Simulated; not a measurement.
`C=C=N[SiH](F)F` + HCl → `F[SiH](F)Cl` + `C=C=N`  (ligand exchange at the Si–N bond)

Isolated molecules relaxed with PBE0-D4/def2-TZVP; ΔE leaves out vibrations. CBS: MP2 limit from def2 TZ/QZ plus the TZ coupled-cluster correction, frozen cores. This one scheme is used for every species. Functionals use def2-TZVPP. Each species was taken in one conformer, which may not be the lowest.

```json
{"level": "PBE-D4", "ΔE (kJ/mol)": "-31.6", "difference from CCSD(T)/CBS": "-4.7"}
{"level": "r2SCANh-D4", "ΔE (kJ/mol)": "-28.4", "difference from CCSD(T)/CBS": "-1.5"}
{"level": "r2SCAN0-D4", "ΔE (kJ/mol)": "-27.2", "difference from CCSD(T)/CBS": "-0.3"}
{"level": "BHLYP-D4", "ΔE (kJ/mol)": "-21.7", "difference from CCSD(T)/CBS": "5.2"}
{"level": "ωB97M-V", "ΔE (kJ/mol)": "-29.0", "difference from CCSD(T)/CBS": "-2.1"}
{"level": "r2SCANh", "ΔE (kJ/mol)": "-29.3", "difference from CCSD(T)/CBS": "-2.4"}
{"level": "r2SCAN0", "ΔE (kJ/mol)": "-28.2", "difference from CCSD(T)/CBS": "-1.3"}
{"level": "CAM-B3LYP", "ΔE (kJ/mol)": "-24.5", "difference from CCSD(T)/CBS": "2.4"}
{"level": "LC-ωPBE", "ΔE (kJ/mol)": "-29.0", "difference from CCSD(T)/CBS": "-2.1"}
{"level": "CCSD(T)/def2-SVP", "ΔE (kJ/mol)": "-27.5", "difference from CCSD(T)/CBS": "-0.6"}
{"level": "SCS-MP2/def2-TZVPP", "ΔE (kJ/mol)": "-23.5", "difference from CCSD(T)/CBS": "3.4"}
{"level": "CCSD(T)/def2-TZVPP", "ΔE (kJ/mol)": "-25.0", "difference from CCSD(T)/CBS": "1.9"}
{"level": "HF/def2-QZVPP", "ΔE (kJ/mol)": "-20.5", "difference from CCSD(T)/CBS": "6.4"}
{"level": "SCS-MP2/def2-QZVPP", "ΔE (kJ/mol)": "-24.4", "difference from CCSD(T)/CBS": "2.5"}
{"level": "HF/CBS(def2)", "ΔE (kJ/mol)": "-20.4", "difference from CCSD(T)/CBS": "6.5"}
{"level": "MP2/CBS(def2)", "ΔE (kJ/mol)": "-25.6", "difference from CCSD(T)/CBS": "1.3"}
{"level": "CCSD(T)/CBS", "ΔE (kJ/mol)": "-26.9", "difference from CCSD(T)/CBS": "0"}
```

Task: What do rigid-rotor, harmonic-oscillator terms from PBE0-D4/def2-TZVP frequencies (298.15 K, 1 bar) make of the CCSD(T)/CBS value? (Estimate.)

Result: the program gave: ΔZPE = +9.7 kJ/mol, ΔH = -20.5 kJ/mol, ΔS = 8 J/(mol·K), ΔG = -22.9 kJ/mol. Modes under 50 cm⁻¹ make the entropy rough.

Largest T1 diagnostic among the species: 0.015.

Leaving LDA and LC-ωPBE aside and taking each functional with its dispersion term where it has one, the values spread over 9.9 kJ/mol, from PBE-D4 to BHLYP-D4. LDA lies +5.7 kJ/mol from PBE without D4. From BLYP to BHLYP (50 % exact exchange), in def2-TZVPP and without D4, ΔE moves by +5.2 kJ/mol.

CCSD(T)/CBS has its own doubt, a few kJ/mol and more with outer-core shells, so smaller differences from it don't rank the levels.

Wall-clock times of runs on species here (2 to 9 atoms): CCSD(T)/def2-SVP single point (4 runs), 0.1 to 3.3 s each; PBE-D4/def2-TZVPP single point (4 runs), 0.25 to 2.9 s each; r2SCANh-D4/def2-TZVPP single point (4 runs), 0.6 to 7 s each; wB97M-V/def2-TZVPP single point (4 runs), 0.8 to 14 s each; PBE0-D4/def2-TZVP relaxation (4 runs), 0.65 to 43 s each; PBE0-D4/def2-TZVP vibrational analysis (4 runs), 1.5 to 80 s each. They ran on 2 to 4 threads of Arm Neoverse V1 or Arm Neoverse V2 (where recorded). Some hosts were shared, so the times are rough. The program was a development build.
